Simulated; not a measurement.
The structure below was handed to an optimiser as a first guess. GeH3(iBu), ligands placed rigidly round Ge1: trigonal monopyramidal.

```xyz
17

Ge     1.1185     0.3274    -1.8229
C      1.1185     0.3274     0.1526
C     -0.2082     0.0175     0.8437
C     -0.5506    -1.4637     0.7213
C     -1.3319     0.8734     0.2706
H      2.6169     0.3274    -1.8229
H      0.3706     1.6227    -1.8229
H      0.3700    -0.9691    -1.8229
H      1.4689     1.3150     0.4679
H      1.8753    -0.3864     0.4897
H     -0.1022     0.2549     1.9097
H     -0.6011    -1.7520    -0.3263
H     -1.5132    -1.6763     1.1806
H      0.2023    -2.0734     1.2107
H     -1.5485     0.5638    -0.7539
H     -1.0458     1.9253     0.2613
H     -2.2395     0.7663     0.8636
```
Charge 0, spin multiplicity 1.

Question: Does this structure survive relaxation with PBE/def2-TZVP, restricted, and what comes out?

Answer: After 23 energy evaluations the energy has fallen by 24.8 kcal/mol and the intended bonds are there, in a shape that is tetrahedral. The end point (Cs): minimum.

Final geometry:
```xyz
17

Ge     1.2561     0.2145    -1.7145
C      1.1020     0.3510     0.2609
C     -0.2500     0.0098     0.9134
C     -0.6504    -1.4525     0.6934
C     -1.3663     0.9619     0.4722
H      2.7026     0.6098    -2.1074
H      0.2839     1.1715    -2.4500
H      0.9980    -1.2246    -2.2287
H      1.3918     1.3840     0.5128
H      1.8917    -0.3012     0.6680
H     -0.1127     0.1503     2.0023
H     -0.8452    -1.6589    -0.3708
H     -1.5668    -1.6970     1.2508
H      0.1408    -2.1412     1.0264
H     -1.5888     0.8488    -0.6005
H     -1.0910     2.0131     0.6458
H     -2.2957     0.7609     1.0257
```

Bonds are judged by distance (1.2 times the sum of covalent radii, 1.32 for bridging hydrogen, 1.5 where pieces are held stiffly; atoms across a flat four-ring of two O, N, S or halogen bridges, and doubly bridged s-block atoms, are not joined).
